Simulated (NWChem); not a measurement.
Species: CH6ClInO; SMILES of its parts CO.[Cl][InH2]

```xyz
10

In     0.6950     0.3943    -0.0066
H      1.2407    -0.0027    -1.5880
H      1.4677     0.8037     1.4664
Cl    -1.6219     1.1410    -0.0400
C     -0.4712    -2.7454    -0.3110
O     -0.4582    -1.5910     0.5093
H     -1.1953    -3.4819     0.0709
H      0.5305    -3.1932    -0.2732
H     -0.7119    -2.5052    -1.3599
H     -1.3241    -1.1396     0.4789
```
Atoms are numbered in this order, from 1.

Results from NWChem. Geometry: optimised at PBE0/def2-SVP. Not confirmed as a minimum by frequencies. def2 effective core potentials on In; no spin-orbit coupling.

Question: Estimate the computed values for B3LYP/def2-SVP. Quantities: highest occupied level (eV); orbital gap (eV); dipole (D).

Answer: 
```json
{
  "highest occupied level (eV)": "-7.35",
  "orbital gap (eV)": "6.63",
  "dipole (D)": "3.76"
}
```
